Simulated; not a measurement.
Program: an electronic-structure code.

Input file:

```yaml
crystal:
  periodic: [false, false, false]
  atoms:
    - { symbol: B, position_ang: [-0.023671, -0.16662, 0.166063] }
    - { symbol: F, position_ang: [0.152863, 0.644219, 1.23268] }
    - { symbol: F, position_ang: [1.062435, -0.291232, -0.62829] }
    - { symbol: Cl, position_ang: [-1.590002, 0.166011, -0.767025] }
    - { symbol: "N", position_ang: [-0.233408, -1.670135, 0.81939] }
    - { symbol: H, position_ang: [-0.426076, -2.346165, 0.096601] }
    - { symbol: H, position_ang: [0.604034, -1.947591, 1.310434] }
    - { symbol: H, position_ang: [-1.005376, -1.667986, 1.468048] }
basis:
  gaussian: { orbitals: def2-SVP }
hamiltonian:
  xc: hf
neb:
  order_check: false
  images: 9
  f_tol: 0.05
  max_iterations: 8
  final_atoms:
    - { symbol: B, position_ang: [0.00625083, -0.66079047, -0.50957797] }
    - { symbol: F, position_ang: [-0.5380758, 0.18481574, 2.61731549] }
    - { symbol: F, position_ang: [1.16866381, -0.10072178, -0.74473685] }
    - { symbol: Cl, position_ang: [-1.41960232, -0.06683382, -1.36563184] }
    - { symbol: "N", position_ang: [-0.08975398, -1.70326054, 0.42664975] }
    - { symbol: H, position_ang: [-0.91099917, -2.2716439, 0.48224667] }
    - { symbol: H, position_ang: [0.74358298, -2.15561988, 0.75130845] }
    - { symbol: H, position_ang: [-0.41926736, -0.50544434, 2.04032731] }
  initial_path: idpp
  optimiser: quickmin
```

Command:

```bash
$ dft run input.yaml --threads 1 --pin off --max-ram 2048MiB --backend cpu --events-out ev --progress --plain --runs-dir out
```

Does this input run?

The program refused the input.

```
Error: YAML parse error: error: line 31 column 14: unknown variant `quickmin`, expected one of quadratic_models, fire, lbfgs
  --> <input>:31:14
   |
29 |     - { symbol: H, position_ang: [-0.41926736, -0.50544434, 2.04032731] }
30 |   initial_path: idpp
31 |   optimiser: quickmin
   |              ^ unknown variant `quickmin`, expected one of quadratic_models, fire, lbfgs
```

Run time: the run behind this (8 atoms in its input) lasted 0.02 s of wall time on one thread of Arm Neoverse V2. The host was shared with other jobs. The program was a development build.
